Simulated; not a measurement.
Fm88+, 12 electrons, occupied as [Ne] 3s2. All-electron calculation, non-relativistic Kohn-Sham, TPSS, spin-polarised, spherical densities, point nucleus; meta-GGA in the generalised Kohn-Sham scheme; relativity is left out, which matters for an element this heavy. Program: a radial shooting solver on a logarithmic mesh with Libxc functionals.

Unscreened Slater integrals over Kohn-Sham orbitals (cm^-1). They are taken over the spin-up orbitals.

integral        value
F0(3s,3s)     1369100
F0(3s,2p)     1790300
G1(3s,2p)      191460
F0(3s,2s)     1740100
G0(3s,2s)      151500
F0(3s,1s)     2046900
G0(3s,1s)      112370
F0(2p,2p)     3811800
F2(2p,2p)     1835400
F0(2p,2s)     3423700
G1(2p,2s)     1887100
F0(2p,1s)     5123000
G1(2p,1s)     1027200
F0(2s,2s)     3186700
F0(2s,1s)     4452500
G0(2s,1s)      451560
F0(1s,1s)  1.3634e+07

The run behind this needed 0.07 s on one thread (processor not recorded).
